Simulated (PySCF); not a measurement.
Computed structure and properties of LrH3(H2O)

System: LrH3(H2O) (singlet); start: displaced along the imaginary mode (C1). Method: PySCF 2.14.0, RKS PBE0, Lr Stuttgart RSC 1997 with ECP60, H def2-SVP, O def2-SVP; non-relativistic Hamiltonian with scalar-relativistic core potentials where named; density fitting; no spin-orbit coupling.

Input of the relaxation:

```python
mol = gto.M(atom='''
Lr     0.08294    -0.08953     0.08726
H      0.85334     1.55999     0.89798
H     -0.98069    -1.23185     1.28689
H      1.20752    -1.04665    -1.23991
O     -1.26383     1.29579    -1.27933
H     -1.09146     2.25603    -1.10383
H     -1.50244     1.18079    -2.23179''',
    basis={'Lr': 'Stuttgart RSC 1997', 'H': 'def2-SVP', 'O': 'def2-SVP'},
    ecp={'Lr': 'Stuttgart RSC 1997'},
    charge=0, spin=0)
mf = dft.RKS(mol, xc='PBE0')
mf.grids.atom_grid = (50, 194)  # f atoms: unpruned, at least (60, 302)
mf = mf.density_fit()  # fitting sets: Lr AutoAux, H def2-universal-JKFIT, O def2-universal-JKFIT
mf.conv_tol = 1e-08; mf.max_cycle = 55
mf.kernel(dm0)  # dm0: converged density of the start geometry
# quasi-Newton relaxation in Cartesian coordinates to a largest gradient under 0.00045 Eh/bohr, steps kept in the point group
```

Run from Python with OMP_NUM_THREADS=2; the lines above give its settings. Where DIIS fails, smearing, a level shift and second-order steps follow.
It took 49 s on 2 threads of Intel(R) Xeon(R) Platinum 8488C (Sapphire Rapids) (shared host), from the converged density of the start.

Course of the relaxation:

| step | energy above end (eV) | largest force component within the symmetry (eV/Å) |
| --- | --- | --- |
| 0 | 0.0284 | 1.030 |
| 1 | 0.0020 | 0.194 |
| 2 | 0.0004 | 0.028 |
| 3 | 0.0002 | 0.015 |
| 4 | 0.0001 | 0.010 |
| 5 | 0.0000 | 0.012 |

Relaxed geometry (C1):

```xyz
7

Lr    0.0828   -0.0954    0.0843
H     0.8406    1.5530    0.8687
H    -0.9848   -1.2313    1.2864
H     1.2134   -1.0357   -1.2248
O    -1.2520    1.2949   -1.2793
H    -1.0896    2.2355   -1.1103
H    -1.5050    1.2037   -2.2076
```

```json
{"contact": "Lr1–H2 (H)", "Å": "1.977"}
{"contact": "Lr1–H3 (H)", "Å": "1.968"}
{"contact": "Lr1–H4 (H)", "Å": "1.969"}
{"contact": "Lr1–O5 (H2O)", "Å": "2.361"}
```

On the finer grid (75, 302):

* HOMO: -6.32 eV
* LUMO: -0.94 eV
* Dipole about the centre of mass: 6.28 D
* Set of Mulliken populations of Lr1 outside the core potential: s 4.85, p 12.61, d 11.05, f 14.03
* D3(BJ) dispersion energy (not in the energies): -0.088 eV

```tsv
atom	Mulliken (e)	Löwdin (e)	spin (e)
Lr1	0.46	0.11	0.00
H2	-0.22	-0.17	0.00
H3	-0.23	-0.17	0.00
H4	-0.23	-0.17	0.00
O5	-0.27	0.09	0.00
H6	0.25	0.16	0.00
H7	0.24	0.15	0.00
```

No frequency check is given for this geometry.

Taking off one H (charge -1, singlet; the rest: singlet) in vacuum, both parts rigid, costs 9.33 eV; the small basis without counterpoise inflates it. Most of it is the attraction of opposite charges; other ways to part are cheaper, and one spin state was tried for the rest.

Rigid scan of H along the line from its metal:

(distance to H2 (Å), energy (eV)): (1.68, 0.506), (1.78, 0.200), (1.88, 0.045), (1.98, 0.000), (2.08, 0.034), (2.18, 0.123), (2.38, 0.406), (2.68, 0.946), (3.08, 1.681), (3.58, 2.487)

Taking off one H2O (charge 0, singlet; the rest: singlet) in vacuum, both parts rigid, costs 1.38 eV; the small basis without counterpoise inflates it.

Rigid scan of H2O along the line from its metal:

```json
{"distance to O5 (Å)": "2.06", "energy (eV)": "0.396"}
{"distance to O5 (Å)": "2.16", "energy (eV)": "0.148"}
{"distance to O5 (Å)": "2.26", "energy (eV)": "0.031"}
{"distance to O5 (Å)": "2.36", "energy (eV)": "0.000"}
{"distance to O5 (Å)": "2.46", "energy (eV)": "0.022"}
{"distance to O5 (Å)": "2.56", "energy (eV)": "0.076"}
{"distance to O5 (Å)": "2.76", "energy (eV)": "0.227"}
{"distance to O5 (Å)": "3.06", "energy (eV)": "0.466"}
{"distance to O5 (Å)": "3.46", "energy (eV)": "0.724"}
{"distance to O5 (Å)": "3.96", "energy (eV)": "0.945"}
```

One start shape was tried, so this needn't be the lowest isomer.

No other spin state of this charge was computed.
